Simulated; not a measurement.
Basis sets compared for Al(NMe2)3 (C6H18AlN3). Charge 0, multiplicity 1. Geometry r2SCAN-D4/def2-SVP. The program on 2 threads of AMD EPYC 7R13 on a shared host and a share (18 GiB) of an NVIDIA H100 80GB HBM3; times are rough, and most runs start from earlier orbitals.

Cartesian coordinates in Å:
```
Al 0.0012 -0.0016 0.0010
N 0.1385 -0.4722 1.7235
C -0.8026 -0.0635 2.7425
C 1.1988 -1.3028 2.2493
H -1.2849 -0.9350 3.2347
H -1.6054 0.5561 2.3101
H -0.3194 0.5296 3.5485
H 1.9076 -1.5860 1.4539
H 1.7793 -0.7820 3.0405
H 0.8132 -2.2409 2.7034
N 0.6650 -1.0666 -1.2767
C 1.1411 -0.5835 -2.5538
C 0.7839 -2.5019 -1.1478
H 2.2091 -0.8396 -2.7216
H 1.0520 0.5134 -2.6171
H 0.5730 -1.0151 -3.4059
H 0.4018 -2.8421 -0.1714
H 0.2093 -3.0374 -1.9335
H 1.8369 -2.8465 -1.2336
N -0.8010 1.5364 -0.4448
C -0.8308 2.7037 0.4081
C -1.4904 1.7480 -1.6981
H -0.3596 3.5844 -0.0784
H -0.2869 2.5174 1.3487
H -1.8669 3.0044 0.6747
H -1.4635 0.8381 -2.3200
H -2.5583 2.0125 -1.5439
H -1.0412 2.5727 -2.2922
```

Single mean-field runs in def2-TZVP are fitted with def2-universal-jkfit.

Binding counts from free atoms (Al doublet, N quartet, C triplet, H doublet) in the same basis, without a counterpoise term.

```
           level  functions  energy (Eh)  HOMO (eV)  LUMO (eV)  binding per atom (eV)  wall time
 PBE-D4/def2-SVP        234    -645.1882      -4.49      -0.23                   4.05      2.9 s
PBE0-D4/def2-SVP        234    -645.2734      -5.79       0.62                   3.99        3 s
```

(1) Estimate the rows for PBE-D4/def2-TZVP (with forces), PBE0-D4/def2-TZVP.

Answers

(1) 
```csv
level,functions,energy (Eh),HOMO (eV),LUMO (eV),binding per atom (eV),wall time
PBE-D4/def2-TZVP (with forces),424,-645.7226,-4.65,-0.53,4.01,2.8 s
PBE0-D4/def2-TZVP,424,-645.7960,-5.92,0.29,3.95,1.7 s
```
